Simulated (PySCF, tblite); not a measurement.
Isomers of C7H9 (doublet state), one GFN2-xTB conformer each. Single-point energies are computed at B3LYP/pcH-1 (PySCF, gas phase, no added dispersion term), electronic only. GFN2-xTB treats the open shell by occupation alone, and not every SCF solution was tested for stability.

| SMILES | GFN2-xTB relative energy (kcal/mol) |
| --- | --- |
| [CH2]C=C(C=C)C=C | 25.9 |
| [H]/[C]=C\[C@H]1C=C(C)C1 | 55.0 |
| [CH2]C1=C[C@@H]2C[C@@H]2C1 | 0.0 |
| [CH2]/C=C/CC1=CC1 | 58.1 |
| C/C=C/CC1=C[CH]1 | 74.3 |
| C/C=C/CC1=[C]C1 | 81.0 |
| C/C=C/[CH]C1=CC1 | 39.0 |
| C=C[C@H](C)[C]1C=C1 | 77.0 |

Conformers: `[CH2:1][CH:2]=[C:3]([CH:4]=[CH2:5])[CH:6]=[CH2:7]` (doublet state) with H–C1–C2–C3 -1° and 180°, C2–C3–C4–C5 152°, C2–C3–C6–C7 160°; `[H]/[C:1]=[CH:2]\[C@H:3]1[CH:4]=[C:5]([CH3:6])[CH2:7]1` (doublet state) with C1–C2–C3–C4 131°; `[CH2:1][C:2]1=[CH:3][C@@H:4]2[CH2:5][C@@H:6]2[CH2:7]1` (doublet state) with H–C1–C2–C3 0° and -179°; `[CH2:1]/[CH:2]=[CH:3]/[CH2:4][C:5]1=[CH:6][CH2:7]1` (doublet state) with H–C1–C2–C3 0° and 180°, C2–C3–C4–C5 119°, C3–C4–C5–C6 -2°; `[CH3:1]/[CH:2]=[CH:3]/[CH2:4][C:5]1=[CH:6][CH:7]1` (doublet state) with C2–C3–C4–C5 -121°, C3–C4–C5–C6 118°; `[CH3:1]/[CH:2]=[CH:3]/[CH2:4][C:5]1=[C:6][CH2:7]1` (doublet state) with C2–C3–C4–C5 -111°, C3–C4–C5–C6 -123°; `[CH3:1]/[CH:2]=[CH:3]/[CH:4][C:5]1=[CH:6][CH2:7]1` (doublet state) with C2–C3–C4–C5 180°, C3–C4–C5–C6 180°; `[CH2:1]=[CH:2][C@H:3]([CH3:4])[C:5]1[CH:6]=[CH:7]1` (doublet state) with C1–C2–C3–C4 -138°, C2–C3–C5–C6 43°.

**Question.** What does B3LYP/pcH-1 give for the same structures?

**Answer.** 
```csv
SMILES,B3LYP/pcH-1 E (Eh),B3LYP/pcH-1 (kcal/mol),GFN2-xTB (kcal/mol),point group
[CH2]C=C(C=C)C=C,-272.09771,0.0,25.9,C1
[CH2]C1=C[C@@H]2C[C@@H]2C1,-272.09569,1.3,0.0,–
C/C=C/[CH]C1=CC1,-272.05732,25.3,39.0,Cs
[CH2]/C=C/CC1=CC1,-272.03220,41.1,58.1,C1
[H]/[C]=C\[C@H]1C=C(C)C1,-272.02759,44.0,55.0,–
C/C=C/CC1=C[CH]1,-272.01049,54.7,74.3,C1
C=C[C@H](C)[C]1C=C1,-272.00226,59.9,77.0,C1
C/C=C/CC1=[C]C1,-271.99638,63.6,81.0,C1
```

GFN2-xTB puts [CH2]C1=C[C@@H]2C[C@@H]2C1 lowest instead; measured from each level's own lowest isomer, the values differ by up to 25.9 kcal/mol ([CH2]C=C(C=C)C=C: 25.9 against 0.0). As drawn, the highest has a three-membered ring, which the lowest lacks. Neighbours under 5.0 kcal/mol apart ([CH2]C=C(C=C)C=C and [CH2]C1=C[C@@H]2C[C@@H]2C1; [CH2]/C=C/CC1=CC1 and [H]/[C]=C\[C@H]1C=C(C)C1; C=C[C@H](C)[C]1C=C1 and C/C=C/CC1=[C]C1) can change places with a better method, another conformer or zero-point energy.

**Question.** What happens when harmonic zero-point energies from GFN2-xTB frequencies are added?

**Answer.** 
| SMILES | ZPE (kcal/mol) | electronic (kcal/mol) | with ZPE (kcal/mol) |
| --- | --- | --- | --- |
| [CH2]C=C(C=C)C=C | 81.8 | 0.0 | 0.0 |
| [CH2]C1=C[C@@H]2C[C@@H]2C1 | 84.3 | 1.3 | 3.8 |
| C/C=C/[CH]C1=CC1 | 81.6 | 25.3 | 25.2 |
| [CH2]/C=C/CC1=CC1 | 81.5 | 41.1 | 40.8 |
| [H]/[C]=C\[C@H]1C=C(C)C1 | 82.2 | 44.0 | 44.4 |
| C/C=C/CC1=C[CH]1 | 81.4 | 54.7 | 54.3 |
| C=C[C@H](C)[C]1C=C1 | 81.2 | 59.9 | 59.4 |
| C/C=C/CC1=[C]C1 | 82.0 | 63.6 | 63.8 |

The zero-point energies span 3.1 kcal/mol. The order is unchanged.

Wall time of the runs with 16 atoms in the input: PySCF (8 runs), 50 to 72 s each. They ran on one thread of Arm Neoverse V1 or Arm Neoverse V2. The hosts were shared with other jobs.
